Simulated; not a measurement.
`O=C([SiH3])O[SiH3]`. Total charge 0; spin multiplicity 1. The structure was optimised at the PBE0-D4/def2-TZVP level.

```xyz
11

O     0.513   -1.074   -0.988
C     0.434   -0.090   -0.296
Si    1.841    1.214   -0.202
O    -0.647    0.157    0.458
Si   -1.910   -0.980    0.394
H     3.055    0.501    0.262
H     2.041    1.726   -1.578
H     1.490    2.316    0.725
H    -1.446   -2.297    0.882
H    -2.911   -0.405    1.320
H    -2.459   -1.068   -0.977
```

Task: What is the dipole moment at B3LYP/def2-TZVPP? (Estimate.)

Result: the program gave: 1.44 D, with components (-0.26, 1.11, 0.88) D in this frame, pointing from negative to positive charge.

Task: And with PBE, r2SCAN, ωB97M-V? (Best estimate.)

Result: The calculation gave: PBE 1.32 D, r2SCAN 1.39 D, ωB97M-V 1.47 D.

Task: Give the Mulliken charges with B3LYP, ωB97M-V, PBE in def2-TZVPP. (Best estimate.)

Result: Computed: 
```tsv
atom	B3LYP	ωB97M-V	PBE
O1	-0.31	-0.32	-0.26
C2	0.24	0.23	0.21
Si3	0.29	0.19	0.21
O4	-0.34	-0.34	-0.27
Si5	0.42	0.30	0.33
H6	-0.04	0.00	-0.03
H7	-0.04	0.00	-0.03
H8	-0.05	-0.01	-0.04
H9	-0.05	-0.01	-0.04
H10	-0.06	-0.02	-0.05
H11	-0.05	-0.01	-0.04
```

B3LYP here is the variant with VWN-RPA as its local correlation; programs differ in this.

Wall-clock times of runs on this molecule (11 atoms): PBE0-D4/def2-TZVPP single point, 3.4 s; wB97M-V/def2-TZVPP single point, 13 s; PBE0-D4/def2-TZVP relaxation, 30 s. They ran on 4 threads of Arm Neoverse V1. The hosts were shared, so the times are rough. The program was a development build.
